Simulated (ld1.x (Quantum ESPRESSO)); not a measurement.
**plutonium (Pu): variants of one TM potential**

Base potential:

ld1.x (Quantum ESPRESSO) 7.5 input, shortened:

```
&input
   title='Pu', zed=94., rel=1, dft='PBE', iswitch=3,
   config='[Rn] 5f5 6d0 7s0 7p0'
 /
 &inputp
   pseudotype=2, tm=.true., lloc=1,
   nlcc=.false.
 /
4
6S  1  0   2.00   0.00  2.30  2.30  0.0
6D  3  2   0.00   0.00  3.25  3.25  0.0
5F  4  3   5.00   0.00  1.05  1.05  0.0
6P  2  1   6.00   0.00  1.90  1.90  0.0
 &test
   configts(1)='5f5 6s2 6p6 6d0 7s0 7p0'
 /
```

Cutoffs, loose and tight: the cutoffs (Ry, on a coarse ladder) from which the occupation-weighted sum of valence levels, in a spherical-Bessel basis at the reference potential, stays within 10 and 1 mRy of its value at 400 Ry. They do not see the model core or the augmentation charge, which bear on the density cutoff. Test errors are all-electron minus pseudo excitation energies from the reference, over the configurations 5f6 6s2 6p6 6d0 7s2 7p0; 5f6 6s2 6p6 6d0 7s1 7p0; 5f6 6s2 6p6 6d0 7s0 7p0; 5f5 6s2 6p6 6d0 7s2 7p0; 5f6 6s2 6p6 6d0.5 7s1.5 7p0; 5f6 6s2 6p6 6d0 7s0 7p1; 5f5 6s2 6p6 6d1 7s2 7p0. A dash means not determined; rows that change the core or the reference have their own tests. The largest error is taken over the tests solved by every variant that gives reliable tests at all: 5f5 6s2 6p6 6d0 7s2 7p0; 5f5 6s2 6p6 6d1 7s2 7p0; 5f6 6s2 6p6 6d0 7s1 7p0; 5f6 6s2 6p6 6d0 7s2 7p0; 5f6 6s2 6p6 6d0.5 7s1.5 7p0.

```csv
change,outcome,"cutoff, loose","cutoff, tight",bound ghosts,largest test error (meV)
base,generated,160 Ry,200 Ry,none,+1303
wave 5f (bound): rc 1.05 bohr becomes 5f (bound): rc 0.66 bohr,failed: run_pseudo: Errors in PS-KS equation,–,–,–,–
wave 5f (bound): rc 1.05 bohr becomes 5f (bound): rc 0.96 bohr,generated,200 Ry,230 Ry,none,+1302
wave 5f (bound): rc 1.05 bohr becomes 5f (bound): rc 1.10 bohr,generated,160 Ry,180 Ry,none,+1303
wave 5f (bound): rc 1.05 bohr becomes 5f (bound): rc 1.30 bohr,generated,140 Ry,160 Ry,none,+1304
wave 5f (bound): rc 1.05 bohr becomes 5f (bound): rc 1.42 bohr,generated,120 Ry,140 Ry,none,+1304
wave 5f (bound): rc 1.05 bohr becomes 5f (bound): rc 1.58 bohr,generated,110 Ry,120 Ry,none,+1305
```

Q: What comes out with this change to the base: wave 5f (bound): rc 1.05 bohr becomes 5f (bound): rc 0.86 bohr?

A: outcome: generated; cutoff, loose: 260 Ry; cutoff, tight: 300 Ry; bound ghosts: none; largest test error (meV): +1301.

Reading the sweep of the f radius (base included, trends over the rows without a ghost): The loose cutoff falls from 260 Ry at 0.86 to 110 Ry at 1.58 bohr. A larger radius leaves more room for a smooth pseudo-wave, so fewer plane waves are needed; a smaller one forces it to follow the all-electron wave where it bends sharply. The generation fails at 0.66 bohr.

Time and hardware: 8 timed runs behind this (1 unconverged or failed) lasted 0.54 to 2.3 s of wall time each (median 2.2 s), on one thread (processor not recorded).
